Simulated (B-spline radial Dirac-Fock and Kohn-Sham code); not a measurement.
**Cross section and asymmetry of the 5d3/2 subshell of Th³⁺**

System: Th³⁺ in the configuration [Rn] 5f1. The computed 5d3/2 threshold is 122.1 eV; without correlation, outer thresholds are uncertain by 1 to 2 eV. With an open shell the threshold is an average over the terms of the final ion.

The run's input, task.json:

```json
{"items": [{
  "Z": 90,
  "q": 3,
  "cfg": [[1, 0, 2], [2, 0, 2], [2, 1, 6], [3, 0, 2], [3, 1, 6], [3, 2, 10], [4, 0, 2], [4, 1, 6], [4, 2, 10], [4, 3, 14], [5, 0, 2], [5, 1, 6], [5, 2, 10], [5, 3, 1], [6, 0, 2], [6, 1, 6]],
  "A": 232,
  "rrms": 5.7848,
  "do": ["binding", "quiet", "photo", "scan"],
  "hv": [21.22, 56.9, 178.0, 400, 512.0, 1253.6, 2000, 2750.0, 3830.0, 5414.7, 11700.0, 12000, 17000.0, 40000, 59200.0, 59318.2]
}]}
```

Run with: `python xray_run.py task.json out`

Model: a relativistic central-field model (Hartree-Slater potential of the initial state, Latter tail, multipole expansion of the photon field, Dirac-Fock thresholds). Program: an atomic code on a B-spline grid. Interchannel coupling and autoionising resonances are not included, so magnitudes near threshold are approximate.

Question: How do σ and β run from threshold to 400 eV kinetic energy?

Answer: The cross section has a minimum of 0.079 Mb near 205 eV kinetic energy, a Cooper minimum, where a dipole matrix element changes sign; it needs a radial node in the bound orbital. It is largest at the lowest energy, 2.13 Mb. β ranges from -0.79 (at 204.6 eV) to 1.76.

| kinetic energy (eV) | σ (Mb) | β |
| --- | --- | --- |
| 1.5 | 2.13 | 0.07 |
| 1.9 | 2.11 | 0.11 |
| 2.3 | 2.08 | 0.16 |
| 2.9 | 2.05 | 0.22 |
| 3.7 | 2.01 | 0.29 |
| 4.6 | 1.96 | 0.36 |
| 5.7 | 1.90 | 0.44 |
| 7.2 | 1.83 | 0.54 |
| 9.0 | 1.74 | 0.65 |
| 11.2 | 1.62 | 0.77 |
| 14.0 | 1.49 | 0.90 |
| 17.5 | 1.32 | 1.04 |
| 21.9 | 1.14 | 1.19 |
| 27.4 | 0.957 | 1.35 |
| 34.2 | 0.764 | 1.51 |
| 42.8 | 0.579 | 1.65 |
| 53.5 | 0.417 | 1.76 |
| 66.9 | 0.287 | 1.76 |
| 83.7 | 0.192 | 1.58 |
| 104.7 | 0.130 | 1.07 |
| 130.9 | 0.0964 | 0.26 |
| 163.6 | 0.0821 | -0.48 |
| 204.6 | 0.0791 | -0.79 |
| 255.8 | 0.0812 | -0.70 |
| 319.9 | 0.0833 | -0.41 |
| 400.0 | 0.0820 | -0.08 |
